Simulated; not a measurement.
Reactions of CH3NOS, SMILES `N=C(O)S`.

Gas-phase electronic energies from the program, PBE0-D4/def2-TZVP geometries. CCSD(T)/CBS is the MP2 limit (def2-TZVPP, def2-QZVPP) plus CCSD(T) − MP2 in def2-TZVPP, frozen cores. This one scheme is used for every species, atoms too. DFT in def2-TZVPP. B3LYP here is the variant with VWN-RPA as its local correlation; programs differ in this. No spin–orbit coupling; open shells (•) take unrestricted orbitals. Spin–orbit coupling would lower the free atoms: a little for C, O, S. def2 core potentials past Kr. Bonds to I are less sure, by a few kJ/mol each and by 10 to 20 or more in all where they break to atoms, as the def2 sets lack core-valence functions. Each species was taken in one conformer, which may not be the lowest.

| reaction | B3LYP-D4 (kJ/mol) | ωB97X-V (kJ/mol) | CCSD(T)/CBS(def2) (kJ/mol) |
| --- | --- | --- | --- |
| `N=C(O)S` + H₂S → `N=C(S)S` + H₂O | 22 | 30 | 13 |
| `N=C(O)S` + SiH₄ → `N=C(O)[SiH3]` + H₂S | -20 | -21 | -25 |
| `N=C(O)S` + `C=CF` → `C=C(F)C(=N)O` + H₂S | -12 | -15 | -15 |
| `N=C(O)S` → `NC(O)=S` | -62 | -61 | -58 |
| `N=C(O)S` + HI → `N=C(S)I` + H₂O | 28 | 41 | 18 |
| `N=C(O)S` → C• + 3 H• + N• + O• + S• | 2589 | 2598 | 2581 |

Largest T1 diagnostic: 0.016, for `NC(O)=S`.

Wall-clock times of runs on species here (2 to 10 atoms): PBE0-D4/def2-TZVPP single point (11 runs), 0.2 to 3.3 s each on 2 to 4 threads; PBE0-D4/def2-TZVP vibrational analysis (10 runs), 0.8 s to 1.7 min each on 2 threads. They ran on various AMD EPYC, Arm Neoverse and Intel Xeon processors (where recorded). Some hosts were shared, so the times are rough. The program was a development build.
